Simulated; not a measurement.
Reactions of `C=[N][AlH][CH2]C`.

Calculated with an electronic-structure code (gas phase, PBE0-D4/def2-TZVP geometries, no zero-point term in ΔE). CBS: MP2 limit from def2 TZ/QZ plus the TZ coupled-cluster correction, frozen cores. This one scheme is used for every species, atoms too. Open shells (•) are unrestricted, without spin–orbit coupling. Spin–orbit coupling would lower the free atoms: a little for Al, C. Elements past krypton have def2 core potentials. For I outer-core shells are correlated without core-valence functions, so the limit isn't a true one: a few kJ/mol of doubt a bond, and 10 to 20 or more in all where bonds break to atoms. Each species was taken in one conformer, which may not be the lowest.

Question: Order these by ΔE at CCSD(T)/CBS, lowest first. (Estimate.)
A. `C=[N][AlH][CH2]C` + HI → `C[CH2][AlH][I]` + `C=N`
B. `C=[N][AlH][CH2]C` + H₂ → `C=[N][AlH2]` + `CC`
C. `C=[N][AlH][CH2]C` → Al• + 3 C• + 8 H• + N•
D. `C=[N][AlH][CH2]C` + `BN[SiH3]` → `BN([SiH3])CC` + `C=[N][AlH2]`
E. `C=[N][AlH][CH2]C` + `[AlH2][SiH3]` → `C[CH2][AlH][AlH][SiH3]` + `C=N`

Answer: A (-0.94 eV), B (-0.35 eV), D (+0.52 eV), E (+0.72 eV), C (+50.00 eV).

Largest T1 diagnostic: 0.018, for Al•.

Wall times of runs on species here (2 to 15 atoms): PBE0-D4/def2-TZVP relaxation (11 runs), 0.15 to 71 s each; PBE0-D4/def2-TZVP vibrational analysis (9 runs), 0.15 s to 7.2 min each. They ran on 2 to 4 threads of various Arm Neoverse and Intel Xeon processors (where recorded). Some hosts were shared, so the times are rough. The program was a development build.
